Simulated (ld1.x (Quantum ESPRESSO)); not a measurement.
U (Z = 92): variants of one RRKJ potential

Base potential:

- Element: uranium (U)
- Generator: ld1.x (Quantum ESPRESSO) 7.5
- Type: norm-conserving RRKJ (Kleinman–Bylander form)
- Functional: PBE
- Relativity: scalar-relativistic
- Frozen core: [Xe] 4f14 5d10
- Valence charge: 14
- Reference configuration: 5f3 6s2 6p6 6d1 7s2 7p0
- Partial waves: 6s (bound): rc 2.40 bohr; 6p (bound): rc 3.05 bohr; 6d (bound): rc 4.20 bohr; 5f (bound): rc 1.85 bohr
- Local potential: all-electron potential smoothed inside 3.90 bohr (lloc = -1)
- Core correction: none
- rho0: 0.01

Occupied shells without a wave of their own: 7s. They enter only through the test configuration that unscreens the potential.

All-electron outer shells of the reference configuration (PBE, scalar-relativistic, ld1.x):

```csv
shell,level (eV),outermost node (bohr),outermost maximum (bohr)
5p,-207.22,0.41,0.71
5d,-98.98,0.43,0.80
6s,-47.86,0.78,1.35
6p,-23.24,0.89,1.61
7s,-4.23,1.75,3.50
5f,-3.34,0.44,1.05
6d,-2.33,1.07,2.41
7p,-1.15,2.22,4.97
```

Cutoffs, loose and tight: the cutoffs (Ry, on a coarse ladder) from which the occupation-weighted sum of valence levels, in a spherical-Bessel basis at the reference potential, stays within 10 and 1 mRy of its value at 400 Ry. They do not see the model core or the augmentation charge, which bear on the density cutoff. Test errors are all-electron minus pseudo excitation energies from the reference, over the configurations 5f3 6s2 6p6 6d1 7s1 7p0; 5f3 6s2 6p6 6d1 7s0 7p0; 5f3 6s2 6p6 6d0 7s0 7p0; 5f3 6s1 6p6 6d1 7s2 7p0; 5f2 6s2 6p6 6d0 7s0 7p0; 5f3 6s2 6p6 6d0 7s2 7p1; 5f3 6s2 6p6 6d1 7s0 7p1. A dash means not determined; rows that change the core or the reference have their own tests.

```tsv
change	outcome	cutoff, loose	cutoff, tight	bound ghosts	largest test error (meV)
base	generated, misses its reference levels by 0.77 eV	60 Ry	70 Ry	none	+4442
local potential all-electron potential smoothed inside 1.74 bohr (lloc = -1)	failed: run_pseudo: Errors in PS-KS equation	–	–	–	–
local potential all-electron potential smoothed inside 2.86 bohr (lloc = -1)	failed: run_pseudo: Errors in PS-KS equation	–	–	–	–
local potential all-electron potential smoothed inside 3.12 bohr (lloc = -1)	failed: run_pseudo: Errors in PS-KS equation	–	–	–	–
local potential all-electron potential smoothed inside 4.86 bohr (lloc = -1)	generated, misses its reference levels by 2.45 eV	60 Ry	70 Ry	none	no test is counted, since the test run did not reproduce the reference configuration
```

(1) What comes out with this change to the base: local potential all-electron potential smoothed inside 4.38 bohr (lloc = -1)?

(2) What comes out with this change to the base: local potential all-electron potential smoothed inside 2.28 bohr (lloc = -1)?

(3) What comes out with this change to the base: local potential all-electron potential smoothed inside 3.62 bohr (lloc = -1)?

Answers

(1) outcome: generated, misses its reference levels by 2.14 eV; cutoff, loose: 60 Ry; cutoff, tight: 70 Ry; bound ghosts: none; largest test error (meV): no test is counted, since the test run did not reproduce the reference configuration.

(2) outcome: generated; cutoff, loose: 60 Ry; cutoff, tight: 70 Ry; bound ghosts: none; largest test error (meV): +605.

(3) outcome: generated, misses its reference levels by 0.41 eV; cutoff, loose: 60 Ry; cutoff, tight: 70 Ry; bound ghosts: none; largest test error (meV): +2215.

Reading the sweep of the rcloc (base included, trends over the rows without a ghost): The loose cutoff stays near 60 Ry. The generation fails at 1.74, 2.86, 3.12 bohr.

Time and hardware: 8 timed runs behind this (3 unconverged or failed) lasted 0.48 to 4 s of wall time each (median 2.2 s), on one thread (processor not recorded).
